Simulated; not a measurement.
Results of a calculation; reference values are marked as such.
Species: Mc I. Configuration: [Rn] 5f14 6d10 7s2 7p3 (a chosen configuration; the ground configuration is not known).

Code: a radial shooting solver on a logarithmic mesh with Libxc functionals. Model: Dirac Kohn-Sham, PBE, spin-unpolarised, spherical densities, finite nucleus; open shells fill j = l - 1/2 first; Fermi nuclear charge, rms radius 6.1 fm (estimated from 0.836 A^(1/3) + 0.57 fm).

Energy parts (eV):
total: -1387236.05
kinetic: 2045201.56
electron-nucleus: -3901587.65
Hartree: 489373.45
exchange-correlation: -20223.40

Orbitals (lengths in bohr, moments of r in powers of bohr; r(max) is where P^2 peaks):
orbital  occ.  eigenvalue (eV)       <r>       <r^4>   <1/r>    r(max)
1s1/2       2        -205890.9  0.009320   5.250e-08   199.5  0.004892
2s1/2       2        -42397.19   0.03817   6.154e-06   54.06   0.03282
2p1/2       2        -41455.08   0.02928   3.120e-06   55.28   0.02088
2p3/2       4        -28806.68   0.04324  0.00001039   29.69   0.03349
3s1/2       2        -11433.52    0.1017   0.0002238   18.75   0.09505
3p1/2       2        -10942.40   0.09357   0.0001777   18.94   0.08598
3p3/2       4        -7869.966    0.1185   0.0004215   12.14    0.1103
3d3/2       4        -7072.024    0.1008   0.0002518   12.04   0.08315
3d5/2       6        -6566.184    0.1074   0.0003113   11.10   0.08898
4s1/2       2        -3311.872    0.2183    0.004190   7.931    0.2108
4p1/2       2        -3064.326    0.2133    0.003982   7.899    0.2047
4p3/2       4        -2181.205    0.2583    0.008321   5.597    0.2489
4d3/2       4        -1790.650    0.2494    0.007795   5.429    0.2348
4d5/2       6        -1652.490    0.2611    0.009256   5.090    0.2459
4f5/2       6        -1141.072    0.2401    0.007403   4.881    0.2002
4f7/2       8        -1100.065    0.2455    0.008016   4.755    0.2049
5s1/2       2        -883.7131    0.4301     0.05952   3.665    0.4187
5p1/2       2        -770.4264    0.4353     0.06395   3.576    0.4210
5p3/2       4        -512.7762    0.5223      0.1315   2.686    0.5031
5d3/2       4        -346.3490    0.5489      0.1694   2.487    0.5175
5d5/2       6        -310.5996    0.5740      0.2024   2.347    0.5400
6s1/2       2        -172.3343    0.8651      0.9659   1.653    0.8204
6p1/2       2        -129.6885    0.9148       1.240   1.547    0.8553
5f5/2       6        -112.5493    0.6502      0.3886   1.997    0.5727
5f7/2       8        -104.6144    0.6654      0.4277   1.945    0.5846
6p3/2       4         -72.2885     1.137       3.015   1.164     1.045
6d3/2       4         -22.5146     1.425       8.732  0.9154     1.219
6d5/2       6         -17.6319     1.531       12.00  0.8472     1.291
7s1/2       2         -16.6963     2.088       36.62  0.6241     1.825
7p1/2       2          -7.3595     2.560       95.06  0.5050     2.108
7p3/2       1          -2.5633     3.847       555.2  0.3293     2.966

The highest occupied level is 7p3/2 at -2.563 eV. The density falls to 0.001 e/bohr^3 at r = 4.69 bohr. The electron density at the nucleus is 4.61e+07 e/bohr^3. Summed over all electrons, <r^2> = 92.22 bohr^2, which gives a Langevin (diamagnetic) susceptibility term of -73 x 10^-6 cm^3/mol.

The calculation behind this took 0.25 s (wall time) on one thread (processor not recorded).
